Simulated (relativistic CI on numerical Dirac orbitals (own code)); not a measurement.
## Forbidden lines of Ac¹⁸⁺

Computed by Dirac-Coulomb-Breit CI, separate exchange-only KLI orbitals for each configuration, a model potential for QED, unscaled Slater integrals (own radial code, finite nucleus).

Configuration list (outside the closed core [Kr] 4d10 4f14): 5s2 5p6 5d3, 5s2 5p6 5d2 5f, 5s2 5p5 5d4, 5s2 5p6 5d2 6s, 5s2 5p6 5d2 5g, 5s 5p6 5d4, 5s2 5p6 5d2 6p, 5s2 5p6 5d 5f 6s, 5s2 5p6 5d 6s 6p, 5s2 5p6 5d2 6d, 5s2 5p6 5d 5f2, 5s2 5p6 5f3, 5s2 5p6 5f2 6s, 5s2 5p6 5f2 5g, 5s2 5p6 5f2 6p, 5s2 5p6 5d 6s2, 5s2 5p6 5f 6s2, 5s2 5p6 5g 6s2, 5s2 5p6 6s2 6p, 5s2 5p6 5d 5f 6p, 5s2 5p6 5f 6s 6p, 5s2 5p6 5f 5g 6p, 5s2 5p6 5f 6p2, 5s2 5p6 5d 5g2, 5s2 5p6 5f 5g2, 5s2 5p6 5g2 6s, 5s2 5p6 5g3, 5s2 5p6 5g2 6p, 5p6 5d5, 5p5 5d6. Double excitations out of closed p, d and f shells are left out; levels of such configurations are missing from the list, as are those of other unlisted configurations, and high levels can miss mixing partners. These lack a partner that the ground configuration has and come out too high: 5s2 5p6 5d2 6d.

| λ vac (nm) | Lower | Upper | Type | A (s⁻¹) | E lower (cm⁻¹) | E upper (cm⁻¹) |
| --- | --- | --- | --- | --- | --- | --- |
| 12.638 | 5s2 5p6 5d3 4F_3/2 [1] | 5s2 5p6 5d2 6s 4F_5/2 [31] | E2 | 4.38e+06 | 0 | 791265 |
| 12.729 | 5s2 5p6 5d3 4F_3/2 [1] | 5s2 5p6 5d2 6s 4F_3/2 [30] | E2 | 2.21e+06 | 0 | 785612 |
| 13.596 | 5s2 5p6 5d3 4F_5/2 [2] | 5s2 5p6 5d2 6s 4F_3/2 [30] | E2 | 2.64e+06 | 50103 | 785612 |
| 13.796 | 5s2 5p6 5d3 4P_3/2 [3] | 5s2 5p6 5d2 6s 4F_3/2 [30] | E2 | 1.86e+06 | 60759 | 785612 |
| 13.863 | 5s2 5p6 5d3 2G_9/2 [6] | 5s2 5p6 5d2 6s 4F_5/2 [31] | E2 | 3.59e+06 | 69928 | 791265 |
| 13.911 | 5s2 5p6 5d3 4F_7/2 [4] | 5s2 5p6 5d2 6s 4F_3/2 [30] | E2 | 1.23e+06 | 66757 | 785612 |
| 13.950 | 5s2 5p6 5d3 4P_1/2 [5] | 5s2 5p6 5d2 6s 4F_3/2 [30] | E2 | 1.08e+06 | 68746 | 785612 |
| 77.440 | 5s2 5p6 5d3 4F_5/2 [2] | 5s2 5p6 5d3 2D_3/2 [16] | M1 | 1.38e+03 | 50103 | 179236 |
| 79.080 | 5s2 5p6 5d3 4P_5/2 [7] | 5s2 5p6 5d3 2D_5/2 [19] | M1 | 4.85e+02 | 101223 | 227677 |
| 84.405 | 5s2 5p6 5d3 4P_3/2 [3] | 5s2 5p6 5d3 2D_3/2 [16] | M1 | 7.24e+02 | 60759 | 179236 |
| 90.214 | 5s2 5p6 5d3 4F_7/2 [8] | 5s2 5p6 5d3 2D_5/2 [19] | M1 | 2.07e+03 | 116829 | 227677 |
| 95.427 | 5s2 5p6 5d3 4F_5/2 [2] | 5s2 5p6 5d3 2F_7/2 [15] | M1 | 2.28e+02 | 50103 | 154895 |
| 98.792 | 5s2 5p6 5d3 4F_3/2 [1] | 5s2 5p6 5d3 4P_5/2 [7] | M1 | 3.83e+02 | 0 | 101223 |
| 102.14 | 5s2 5p6 5d3 4P_3/2 [10] | 5s2 5p6 5d3 2D_5/2 [19] | M1 | 3.98e+03 | 129771 | 227677 |
| 110.32 | 5s2 5p6 5d3 4F_5/2 [2] | 5s2 5p6 5d3 2D_5/2 [12] | M1 | 4.35e+02 | 50103 | 140746 |
| 113.46 | 5s2 5p6 5d3 4F_7/2 [4] | 5s2 5p6 5d3 2F_7/2 [15] | M1 | 9.02e+02 | 66757 | 154895 |
| 115.03 | 5s2 5p6 5d3 2D_5/2 [12] | 5s2 5p6 5d3 2D_5/2 [19] | M1 | 2.91e+03 | 140746 | 227677 |
| 117.69 | 5s2 5p6 5d3 2G_9/2 [6] | 5s2 5p6 5d3 2F_7/2 [15] | M1 | 9.40e+02 | 69928 | 154895 |
| 119.93 | 5s2 5p6 5d3 4F_7/2 [4] | 5s2 5p6 5d3 2D_5/2 [14] | M1 | 1.60e+03 | 66757 | 150137 |
| 121.21 | 5s2 5p6 5d3 4P_3/2 [10] | 5s2 5p6 5d3 2D_3/2 [18] | M1 | 3.29e+03 | 129771 | 212274 |
| 125.02 | 5s2 5p6 5d3 4P_3/2 [3] | 5s2 5p6 5d3 2D_5/2 [12] | M1 | 2.81e+03 | 60759 | 140746 |
| 125.52 | 5s2 5p6 5d3 4F_5/2 [2] | 5s2 5p6 5d3 4P_3/2 [10] | M1 | 2.70e+03 | 50103 | 129771 |
| 128.18 | 5s2 5p6 5d3 4P_5/2 [7] | 5s2 5p6 5d3 2D_3/2 [16] | M1 | 3.19e+03 | 101223 | 179236 |
| 128.28 | 5s2 5p6 5d3 2P_1/2 [11] | 5s2 5p6 5d3 2D_3/2 [18] | M1 | 1.97e+03 | 134317 | 212274 |
| 128.97 | 5s2 5p6 5d3 2D_5/2 [14] | 5s2 5p6 5d3 2D_5/2 [19] | M1 | 2.45e+03 | 150137 | 227677 |
| 135.16 | 5s2 5p6 5d3 4F_7/2 [4] | 5s2 5p6 5d3 2D_5/2 [12] | M1 | 2.93e+02 | 66757 | 140746 |
| 137.40 | 5s2 5p6 5d3 2F_7/2 [15] | 5s2 5p6 5d3 2D_5/2 [19] | M1 | 1.33e+03 | 154895 | 227677 |
| 138.88 | 5s2 5p6 5d3 2G_9/2 [6] | 5s2 5p6 5d3 2H_11/2 [13] | M1 | 1.79e+03 | 69928 | 141934 |
| 139.15 | 5s2 5p6 5d3 4F_7/2 [8] | 5s2 5p6 5d3 2G_9/2 [17] | M1 | 5.12e+03 | 116829 | 188695 |
| 139.80 | 5s2 5p6 5d3 2D_5/2 [12] | 5s2 5p6 5d3 2D_3/2 [18] | M1 | 3.44e+03 | 140746 | 212274 |
| 144.90 | 5s2 5p6 5d3 4P_3/2 [3] | 5s2 5p6 5d3 4P_3/2 [10] | M1 | 5.49e+03 | 60759 | 129771 |
| 145.46 | 5s2 5p6 5d3 4F_3/2 [1] | 5s2 5p6 5d3 4P_1/2 [5] | M1 | 1.06e+03 | 0 | 68746 |
| 149.87 | 5s2 5p6 5d3 4F_5/2 [2] | 5s2 5p6 5d3 4F_7/2 [8] | M1 | 5.81e+03 | 50103 | 116829 |
| 152.51 | 5s2 5p6 5d3 4P_1/2 [5] | 5s2 5p6 5d3 2P_1/2 [11] | M1 | 5.39e+03 | 68746 | 134317 |
| 154.76 | 5s2 5p6 5d3 4F_9/2 [9] | 5s2 5p6 5d3 2G_9/2 [17] | M1 | 3.63e+03 | 124077 | 188695 |
| 163.87 | 5s2 5p6 5d3 4P_1/2 [5] | 5s2 5p6 5d3 4P_3/2 [10] | M1 | 9.35e+02 | 68746 | 129771 |
| 164.58 | 5s2 5p6 5d3 4F_3/2 [1] | 5s2 5p6 5d3 4P_3/2 [3] | M1 | 2.84e+03 | 0 | 60759 |
| 174.46 | 5s2 5p6 5d3 4F_7/2 [4] | 5s2 5p6 5d3 4F_9/2 [9] | M1 | 1.60e+03 | 66757 | 124077 |
| 184.68 | 5s2 5p6 5d3 2G_9/2 [6] | 5s2 5p6 5d3 4F_9/2 [9] | M1 | 2.44e+03 | 69928 | 124077 |
| 199.59 | 5s2 5p6 5d3 4F_3/2 [1] | 5s2 5p6 5d3 4F_5/2 [2] | M1 | 3.39e+03 | 0 | 50103 |
| 199.71 | 5s2 5p6 5d3 4F_7/2 [4] | 5s2 5p6 5d3 4F_7/2 [8] | M1 | 1.28e+03 | 66757 | 116829 |
| 202.17 | 5s2 5p6 5d3 4P_3/2 [10] | 5s2 5p6 5d3 2D_3/2 [16] | M1 | 6.34e+02 | 129771 | 179236 |
| 204.44 | 5s2 5p6 5d3 4P_5/2 [7] | 5s2 5p6 5d3 2D_5/2 [14] | M1 | 1.12e+03 | 101223 | 150137 |
| 247.13 | 5s2 5p6 5d3 4P_3/2 [3] | 5s2 5p6 5d3 4P_5/2 [7] | M1 | 3.53e+02 | 60759 | 101223 |
| 253.02 | 5s2 5p6 5d3 4P_5/2 [7] | 5s2 5p6 5d3 2D_5/2 [12] | M1 | 5.13e+02 | 101223 | 140746 |

Terms are leading LS components. Brackets give the number of a level in order of energy, since labels repeat. The list gives strong lines, with weight on those to low levels, among the lowest 200 of 2110 levels, so that lines to higher ones, which can be the strongest, are missing. Levels whose partners in the same complex of configurations lie outside the list can be far off, and so can their lines. Rates are taken at the computed energies, electric ones in the length gauge.

At this charge energies of transitions that change n are usually good to better than 1 %, and those within a shell (Δn = 0) to a few per cent. Terms inside the open d or f shell come out 10 to 20 % too wide with unscaled integrals.

LS names give the leading component of a level, which can be under half, so a name can repeat, a term be missing and a line seem to break the LS rules.

Cost: the run behind this took 4.9 s of wall time on one thread of Arm Neoverse N1. The host was shared, so the time is rough.
